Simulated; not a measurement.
No3+, 99 electrons, occupied as [Rn] 5f13.

Calculated with a radial shooting solver on a logarithmic mesh with Libxc functionals: scalar-relativistic Kohn-Sham, BLYP, spin-polarised, spherical densities, finite nucleus; open shells are filled with parallel spins first (spin-orbit coupling, left out, can overturn this in heavy ions); Fermi nuclear charge, rms radius 5.9 fm (estimated from 0.836 A^(1/3) + 0.57 fm).

Energy parts (eV):
total: -994339.19
kinetic: 1228805.43
electron-nucleus: -2569283.93
Hartree: 361701.78
exchange-correlation: -15562.48

Orbitals (lengths in bohr, moments of r in powers of bohr):
orbital  occ.  eigenvalue (eV)      <r^2>
1s down     1        -149981.1  0.0001927
1s up       1        -149981.1  0.0001927
2s up       1        -29247.00   0.002838
2s down     1        -29246.99   0.002837
2p up       3        -23290.66   0.002706
2p down     3        -23290.65   0.002706
3s up       1        -7639.714    0.01824
3s down     1        -7639.554    0.01824
3p up       3        -6023.898    0.02051
3p down     3        -6023.725    0.02051
3d up       5        -4840.181    0.01727
3d down     5        -4840.043    0.01727
4s up       1        -2078.034    0.08242
4s down     1        -2077.931    0.08242
4p up       3        -1552.619    0.09940
4p down     3        -1552.534    0.09940
4d up       5        -1101.536     0.1073
4d down     5        -1101.441     0.1073
4f up       7        -651.2487     0.1005
4f down     7        -651.0961     0.1005
5s up       1        -504.2266     0.3325
5s down     1        -503.7622     0.3323
5p up       3        -334.5659     0.4326
5p down     3        -333.9826     0.4323
5d up       5        -178.5220     0.5799
5d down     5        -177.8685     0.5798
6s up       1         -94.1365      1.587
6s down     1         -93.6222      1.592
6p up       3         -54.6526      2.552
6p down     3         -54.3060      2.565
5f up       7         -36.7881      1.225
5f down     6         -36.1804      1.235

The highest occupied level is 5f down at -36.180 eV. For comparison, the ionisation energy in NIST's Atomic Spectra Database is 41.5 eV (semi-empirical). In exact Kohn-Sham theory the highest level is minus the ionisation energy, but local and semilocal functionals leave it too shallow, through self-interaction and a potential that decays too fast; potentials with the right tail come closer. Spin moment in Bohr magnetons: 1. Summed over all electrons, <r^2> = 47.16 bohr^2, which gives a Langevin (diamagnetic) susceptibility term of -37.4 x 10^-6 cm^3/mol. The electron density at the nucleus is 1.637e+07 e/bohr^3 (large components only). The density falls to 0.001 e/bohr^3 at r = 3.26 bohr.

The run behind this needed 0.46 s of wall time on one thread (processor not recorded).
